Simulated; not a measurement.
Values are calculated unless marked as measured or tabulated.
Ionisation ladder of plutonium, from Pu88+ to Pu93+. Each ion is in the ground configuration listed by NIST, and IE = E(next ion) - E(this ion), with E = 0 for the bare nucleus. Code: a radial shooting solver on a logarithmic mesh with Libxc functionals. Model: scalar-relativistic Kohn-Sham, BLYP, spin-polarised, spherical densities, finite nucleus; open shells are filled with parallel spins first (spin-orbit coupling, left out, can overturn this in heavy ions); Fermi nuclear charge, rms radius 5.8948 fm.

\begin{tabular}{lrrrrrrr}
species & configuration & IE, Delta-SCF (eV) & -e(HOMO) (eV) & HOMO & IE, NIST (eV) & kind & error (eV) \\ \hline
Pu88+ & [He] 2s2 2p2 & 29534 & 29321 & 2p up & 32800 & theory & -3266.0 \\
Pu89+ & [He] 2s2 2p1 & 29978 & 29770 & 2p up & 33400 & theory & -3421.7 \\
Pu90+ & [He] 2s2 & 34261 & 34089 & 2s & 34100 & theory & +161.2 \\
Pu91+ & [He] 2s1 & 34731 & 34552 & 2s up & 34626 & theory & +105.1 \\
Pu92+ & [He] & 136952 & 136226 & 1s & 136305 & theory & +647.3 \\
Pu93+ & 1s1 & 138945 & 138211 & 1s up & 138640 & theory & +304.7 \\
\end{tabular}

Reference values: NIST Atomic Spectra Database (exp. = measured, semi-emp. = semi-empirical, theory = theoretical value adopted there). Errors are taken from the NIST values before rounding. The ionisation energy per charge of the ion left behind rises most, in proportion, at Pu92+ ([He]), from 377.51 to 1472.6 eV. Open shells are spherical and high-spin; term and fine-structure splittings are not resolved. Spin-orbit splitting is averaged out at the scalar-relativistic level.

Time and hardware: 6 timed runs behind this took 0.03 to 0.09 s of wall time each (median 0.06 s), on one thread (processor not recorded).
